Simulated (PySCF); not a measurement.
H2O4P, SMILES [O]P(=O)(O)O (connectivity only; charge and spin as stated), charge -1, multiplicity 1. Atoms are numbered in the order given.

```xyz
7

O      1.0195     0.8829    -0.8580
P      0.0000     0.0000    -0.1741
O     -1.0195    -0.8829    -0.8580
O      0.8355    -0.9928     0.8999
O     -0.8355     0.9928     0.8999
H      0.3137    -1.8010     0.9711
H     -0.3136     1.8010     0.9711
```
Charge -1, spin multiplicity 1.

Coordinates come from a B3LYP-D3(BJ)/def2-SVPD optimisation. The multiplicity is an assumed one; other spin states were not compared. The isomer is the one that the SMILES or the coordinates give; other isomers of the formula were not compared. Other conformers were not sampled.

All values below come from PBE/def2-SVPD in PySCF.

Mulliken values depend strongly on the basis, most of all with diffuse functions as here. ESP charges are fitted to the potential on shells at 1.4 to 2.0 van der Waals radii. Atomic charges (e):

| atom | ESP fit | meta-Löwdin | IAO | Mulliken |
|---|---|---|---|---|
| O1 | -0.78 | -0.90 | -0.98 | -0.84 |
| P2 | 1.23 | 1.64 | 1.84 | 1.39 |
| O3 | -0.78 | -0.90 | -0.98 | -0.84 |
| O4 | -0.71 | -0.73 | -0.80 | -0.51 |
| O5 | -0.71 | -0.73 | -0.80 | -0.51 |
| H6 | 0.38 | 0.32 | 0.35 | 0.16 |
| H7 | 0.38 | 0.32 | 0.35 | 0.16 |
